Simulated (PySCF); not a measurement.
Someone meant to run CASSCF(2,3)/STO-3G (PySCF) on C$_{2}$H$_{9}$BGe (SMILES C[B](C)[GeH3]), singlet, at a GFN2-xTB geometry.

PySCF was given this input:
```python
from pyscf import gto, scf, mcscf
import numpy

mol = gto.Mole()
mol.atom = '''
    B    -0.92318265    0.15978769    0.34625568
    Ge    0.95046812   -0.15671544   -0.35032519
    H     1.27549768   -1.57684600   -0.70628652
    H     1.34499622    0.59048140   -1.58921276
    H     2.05849706    0.17377299    0.60476468
    C    -1.40828865   -0.60524457    1.62586246
    H    -1.67427166   -1.62245644    1.32800016
    H    -2.28727914   -0.17988234    2.10673760
    H    -0.62607692   -0.71524268    2.37704301
    C    -1.86694732    1.14977532   -0.41835440
    H    -2.89502330    1.18140724   -0.06287964
    H    -1.88284987    0.93683849   -1.48843457
    H    -1.46114065    2.16069833   -0.33565240
'''
mol.basis = 'sto-3g'
mol.verbose = 4
mol.build()

mf = scf.RHF(mol)
mf.kernel()
mc = mcscf.CASSCF(mf, 3, 2)
mc.fix_spin_(ss=0.0)
mc.max_cycle_macro = 1
mc.kernel()
occ = numpy.linalg.eigvalsh(mc.fcisolver.make_rdm1(mc.ci, mc.ncas, mc.nelecas))[::-1]
ss = mc.fcisolver.spin_square(mc.ci, mc.ncas, mc.nelecas)[0]
print('natural occupations', occ.round(4), ' <S^2>', round(ss, 4))
```

The log (banner, timings and long lists left out):

```
******** <class 'pyscf.mcscf.mc1step.CASSCF'> ********
CAS (1e+1e, 3o), ncore = 28, nvir = 11
max_cycle_macro = 1
max_cycle_micro = 4
conv_tol = 1e-07
conv_tol_grad = None
orbital rotation max_stepsize = 0.02
orbital rotation threshold for CI restart = 0.01
augmented hessian ah_max_cycle = 30
augmented hessian ah_conv_tol = 1e-12
augmented hessian ah_linear dependence = 1e-14
augmented hessian ah_level shift = 1e-08
augmented hessian ah_start_tol = 2.5
augmented hessian ah_start_cycle = 3
augmented hessian ah_grad_trust_region = 3
kf_trust_region = 3
kf_interval = 4
ci_response_space = 4
ci_grad_trust_region = 3
with_dep4 0
natorb = False
canonicalization = True
sorting_mo_energy = False
ao2mo_level = 2
internal_rotation = False
******** <class 'pyscf.fci.addons.SpinPenaltyFCISolver'> ********
max. cycles = 50
conv_tol = 1e-08
davidson only = True
linear dependence = 1e-12
level shift = 0.001
max iter space = 12
nroots = 1
pspace_size = 400
spin = None
CASCI E = -2156.20580676004  S^2 = 0.0000000
Set conv_tol_grad to 0.000316228
macro iter   1 ( 21 JK    4 micro), CASSCF E = -2156.20898146028  dE = -3.17470024e-03  S^2 = 0.0000000
               |grad[o]|=0.00328  |grad[c]|=0.021  |ddm|=0.00493  |maxRot[o]|= 0.29
1-step CASSCF not converged,   1 macro ( 21 JK   4 micro) steps
CASSCF canonicalization
Density matrix diagonal elements [1.99128137 0.0032645  0.00545413]
CASSCF energy = -2156.20898146028
CASCI E = -2156.20898146028  E(CI) = -1.19018327262665  S^2 = 0.0000000
natural occupations [1.9913 0.0054 0.0033]  <S^2> 0.0
```

Question: Find the mistake and give the fix.

Answer: max_cycle_macro is too small. The run doesn't converge: `1-step CASSCF not converged,   1 macro ( 21 JK   4 micro) steps`. Mend: leave the default.
```diff
 mc.fix_spin_(ss=0.0)
-mc.max_cycle_macro = 1
 mc.kernel()
```
The mended run converges to -2156.21572 Eh.
